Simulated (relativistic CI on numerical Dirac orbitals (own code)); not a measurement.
Charge states of uranium

Computed by Dirac-Coulomb-Breit CI, KLI orbitals optimised for each configuration, QED by a radiative potential, valence Slater integrals scaled by 0.9 (own radial code, finite nucleus).

Each species is treated in one configuration, given outside its closed core. Radial values are for the open shell of highest l, unscaled and averaged over j; ζ includes the Breit term. Labels give the leading LS character, summed over repeated terms.

| Ion | Configuration | Its lowest level | LS weight (%) | F² (cm⁻¹) | F⁴ (cm⁻¹) | ζ (cm⁻¹) | g_J | g√(J(J+1)) |
| --- | --- | --- | --- | --- | --- | --- | --- | --- |
| U | 5f3.6d.7s2 | 5L°_6 | 81 | 63980 | 41060 | 1663 | 0.744 | 4.82 |
| U⁺ | 5f3.7s2 | 4I°_9/2 | 88 | 66000 | 42480 | 1642 | 0.750 | 3.73 |
| U²⁺ | 5f4 | ? | ? | ? | ? | ? | ? | ? |
| U³⁺ | 5f3 | 4I°_9/2 | 88 | 68900 | 44540 | 1639 | 0.749 | 3.73 |
| U⁴⁺ | 5f2 | 3H_4 | 90 | 74200 | 48360 | 1842 | 0.820 | 3.67 |
| U⁵⁺ | 5f | 2F°_5/2 | 100 |  |  | 2045 | 0.856 | 2.53 |
| U⁶⁺ | 4f14.5d10.6s2.6p6 | 1S_0 | 100 |  |  |  |  | 0.00 |
| U⁷⁺ | 4f14.5d10.6s2.6p5 | 2P°_3/2 | 100 |  |  | 64630 | 1.334 | 2.58 |

Q: Fill in the row of U²⁺.

A: Its lowest level 5I_4; LS weight (%) 90; F² (cm⁻¹) 62310; F⁴ (cm⁻¹) 39860; ζ (cm⁻¹) 1436; g_J 0.620; g√(J(J+1)) 2.77.

At low charge ζ of a weakly bound d or f electron comes out too small.

Timing: 8 timed runs behind this took 0.15 to 0.39 s of wall time each (median 0.2 s), on one thread (processor not recorded).
